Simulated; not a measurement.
Results of a calculation; reference values are marked as such.
No28+, 74 electrons, occupied as [Xe] 4f14 5d6 (the NIST ground configuration). Level of theory: Dirac Kohn-Sham, PBE, spin-unpolarised, spherical densities, finite nucleus; open shells fill j = l - 1/2 first; Fermi nuclear charge, rms radius 5.9 fm (estimated from 0.836 A^(1/3) + 0.57 fm) (a radial shooting solver on a logarithmic mesh with Libxc functionals).

Normalised radial functions P(r) = r R(r) (large component), r in bohr:

r,4f5/2,5p3/2,5d5/2
0.001417,0.0000,0.0096,0.0001
0.001845,0.0000,0.0153,0.0002
0.002403,0.0000,0.0243,0.0004
0.003129,0.0000,0.0381,0.0008
0.004074,0.0000,0.0592,0.0016
0.005305,0.0001,0.0905,0.0033
0.006908,0.0002,0.1354,0.0067
0.008995,0.0006,0.1970,0.0136
0.01171,0.0015,0.2763,0.0267
0.01525,0.0036,0.3678,0.0511
0.01986,0.0088,0.4550,0.0944
0.02586,0.0208,0.5041,0.1666
0.03367,0.0478,0.4635,0.2764
0.04384,0.1048,0.2799,0.4221
0.05709,0.2176,-0.0585,0.5742
0.07434,0.4207,-0.4578,0.6578
0.0968,0.7439,-0.6865,0.5569
0.126,1.1787,-0.4778,0.1812
0.1641,1.6350,0.1911,-0.4000
0.2137,1.9353,0.8628,-0.8623
0.2783,1.8979,0.8335,-0.7691
0.3624,1.4903,-0.1017,0.0134
0.4718,0.8972,-1.2259,1.0223
0.6144,0.3894,-1.5803,1.5069
0.8,0.1109,-1.0575,1.1841
1.042,0.0183,-0.3907,0.5387
1.356,0.0015,-0.0733,0.1319
1.766,0.0000,-0.0059,0.0149

4f5/2: eigenvalue -1385.5 eV, 0 radial nodes, <r> = 0.287 bohr, 90 % of the charge inside 0.439 bohr. 5p3/2: eigenvalue -975.28 eV, 3 radial nodes at r = 0.0549, 0.154, 0.354 bohr, <r> = 0.599 bohr, 90 % of the charge inside 0.840 bohr. 5d5/2: eigenvalue -823.18 eV, 2 radial nodes at r = 0.138, 0.361 bohr, <r> = 0.641 bohr, 90 % of the charge inside 0.908 bohr.

The run behind this took 0.16 s of wall time on one thread (processor not recorded).
